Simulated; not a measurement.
Reactions of C8H18 (`CC(C)(C)C(C)(C)C`).

Isolated molecules relaxed with PBE0-D4/def2-TZVP; ΔE leaves out vibrations. CBS: MP2 limit from def2 TZ/QZ plus the TZ coupled-cluster correction, frozen cores. This one scheme is used for every species. def2 core potentials past Kr. For Nb, Se outer-core shells are correlated without core-valence functions, which leaves a few kJ/mol of doubt a bond. Scalar relativity is left out up to krypton. Each species was taken in one conformer, which may not be the lowest.

Question: Order these by ΔE at CCSD(T)/CBS, lowest first. (Best estimate.)
A. `CC(C)(C)C(C)(C)C` + `C[Si](O)(O)F` → `CO[Si](C)(O)F` + `CC(C)C(C)(C)C`
B. `CC(C)(C)C(C)(C)C` + `NB(F)[SiH3]` → `CNB(F)[SiH3]` + `CC(C)C(C)(C)C`
C. `CC(C)(C)C(C)(C)C` + `BNCC` → `BN(CC)C(C)(C)C` + `CC(C)C`
D. `CC(C)(C)C(C)(C)C` + `[CH3][Nb](=[NH])([F])[Cl]` → `CC(C)(C)[N]=[Nb]([CH3])([F])[Cl]` + `CC(C)C`
E. `CC(C)(C)C(C)(C)C` + `C[Se][SiH3]` → `C[SiH2][Se]C` + `CC(C)C(C)(C)C`

Answer: E (-46.2 kJ/mol), D (-30.5 kJ/mol), C (+18.7 kJ/mol), B (+34.5 kJ/mol), A (+57.5 kJ/mol).

Largest T1 diagnostic: 0.020, for `[CH3][Nb](=[NH])([F])[Cl]`.

Wall times of runs on species here: PBE0-D4/def2-TZVP vibrational analysis (7 runs), 83 s to 4 min each. They ran on 2 to 4 threads of various AMD EPYC, Arm Neoverse and Intel Xeon processors (where recorded), plus one NVIDIA H100 GPU for one of the runs. Some shared hosts and GPUs; development build.
